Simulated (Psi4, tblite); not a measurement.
Two rigid molecules brought together: C2H7Al ··· CO (SMILES [CH3][AlH][CH3] and [C-]#[O+]). Monomers: optimised at B3LYP-D3(BJ) (def2-TZVP), held rigid. Orientation: a higher rigid-body minimum at GFN2-xTB. The monomers approach along the line of their centres of mass (distance R); nothing else relaxes.

Geometry at R = 2.74 Å (first 10 atoms: monomer A):
```
12

Al     0.5832    -0.1575    -0.4610
C     -0.4205    -1.6105     0.3871
H     -0.0922    -2.6028     0.0727
H     -1.4907    -1.5267     0.1717
H     -0.3261    -1.5600     1.4772
C      0.0773     1.7032    -0.1152
H      0.7468     2.4268    -0.5838
H      0.0558     1.9117     0.9594
H     -0.9352     1.9024    -0.4827
H      1.8016    -0.4867    -1.4254
C      0.1222    -0.9430    -2.2091
O      0.1562    -1.9794    -2.6450
``` The table gives interaction energies.

| R / Å | A | B | C |
|---|---|---|---|
| 2.54 | 77.44 | -8.36 | 201.39 |
| 2.74 | 9.77 | -66.59 | 109.25 |
| 2.98 | -11.99 | -72.25 | 62.21 |
| 3.18 | -13.62 | -60.99 | 42.58 |
| 3.42 | -12.03 | -44.74 | 27.26 |
| 3.71 | -9.79 | -28.74 | 14.81 |
| 4.21 | -7.28 | -12.11 | 3.81 |
| 4.97 | -4.06 | -2.50 | -0.20 |
| 5.95 | -1.43 | -0.01 | -0.32 |
| 7.27 | -0.32 | 0.25 | -0.10 |

Energies in kJ/mol.

Q: Assign the columns to these levels of theory: tblite 0.5.0 with GFN2-xTB; HF/aug-cc-pVTZ, counterpoise-corrected run with Psi4; PBE-D3(BJ)/def2-TZVP, counterpoise-corrected (Psi4).

A: A is PBE-D3(BJ)/def2-TZVP; B is GFN2-xTB; C is HF/aug-cc-pVTZ.
